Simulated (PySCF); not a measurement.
**AtH3 at several levels of theory**

All levels use the PBE0 minimum (singlet; At–H 1.707 Å, At–H 1.947 Å (×2); H–At–H 81.2° (×2), H–At–H 162.4°), basis [At def2-TZVP with ECP60, H def2-TZVP], scalar-relativistic core potentials, density fitting, no spin–orbit coupling, PySCF. For vertical energies the ionised species is a doublet (spins chosen at PBE0 and kept) and the electron-attached one a doublet. Atomisation goes to high-spin ground-configuration atoms, without zero-point energy. Open shells are unrestricted, also as the reference of the correlated levels. A dash marks a value that was not computed or is not defined at that level.

```json
{"level": "PBE0", "atomisation (kJ/mol)": "410", "vertical IP (eV)": "8.16", "vertical EA (eV)": "-0.20", "−ε(HOMO) (eV)": "6.01", "gap (eV)": "4.40", "dipole (D)": "0.44"}
{"level": "HF", "atomisation (kJ/mol)": "130", "vertical IP (eV)": "7.02", "vertical EA (eV)": "-0.78", "−ε(HOMO) (eV)": "8.20", "gap (eV)": "9.59", "dipole (D)": "0.48"}
{"level": "MP2", "atomisation (kJ/mol)": "326", "vertical IP (eV)": "7.95", "vertical EA (eV)": "-0.35", "−ε(HOMO) (eV)": "–", "gap (eV)": "–", "dipole (D)": "–"}
{"level": "PBE", "atomisation (kJ/mol)": "444", "vertical IP (eV)": "8.21", "vertical EA (eV)": "-0.21", "−ε(HOMO) (eV)": "5.08", "gap (eV)": "2.64", "dipole (D)": "0.46"}
{"level": "B3LYP", "atomisation (kJ/mol)": "?", "vertical IP (eV)": "?", "vertical EA (eV)": "?", "−ε(HOMO) (eV)": "?", "gap (eV)": "?", "dipole (D)": "?"}
{"level": "r2SCAN", "atomisation (kJ/mol)": "?", "vertical IP (eV)": "?", "vertical EA (eV)": "?", "−ε(HOMO) (eV)": "?", "gap (eV)": "?", "dipole (D)": "?"}
{"level": "TPSSh", "atomisation (kJ/mol)": "462", "vertical IP (eV)": "8.16", "vertical EA (eV)": "-0.22", "−ε(HOMO) (eV)": "5.62", "gap (eV)": "3.64", "dipole (D)": "0.50"}
{"level": "wB97X", "atomisation (kJ/mol)": "396", "vertical IP (eV)": "8.28", "vertical EA (eV)": "-0.36", "−ε(HOMO) (eV)": "8.05", "gap (eV)": "8.43", "dipole (D)": "0.51"}
{"level": "PBEsol", "atomisation (kJ/mol)": "484", "vertical IP (eV)": "8.13", "vertical EA (eV)": "-0.22", "−ε(HOMO) (eV)": "5.00", "gap (eV)": "2.60", "dipole (D)": "0.38"}
```

Fill in the row of B3LYP.

atomisation (kJ/mol) 429, vertical IP (eV) 8.28, vertical EA (eV) -0.15, −ε(HOMO) (eV) 5.90, gap (eV) 3.98, dipole (D) 0.49.

Fill in the row of r2SCAN.

atomisation (kJ/mol) 429, vertical IP (eV) 8.08, vertical EA (eV) -0.14, −ε(HOMO) (eV) 5.28, gap (eV) 3.11, dipole (D) 0.44.

Spin contamination in at least one species weakens the values at: HF, MP2.

Without diffuse functions attachment energies tend to come out too low.

No spin–orbit coupling is included, which matters more the heavier the element.

Timing: 9 timed runs behind this (inputs of 4 atoms) took 0.5 to 8.4 s of wall time each (median 3.1 s), on 2 threads of Arm Neoverse V1. The hosts were shared with other jobs.
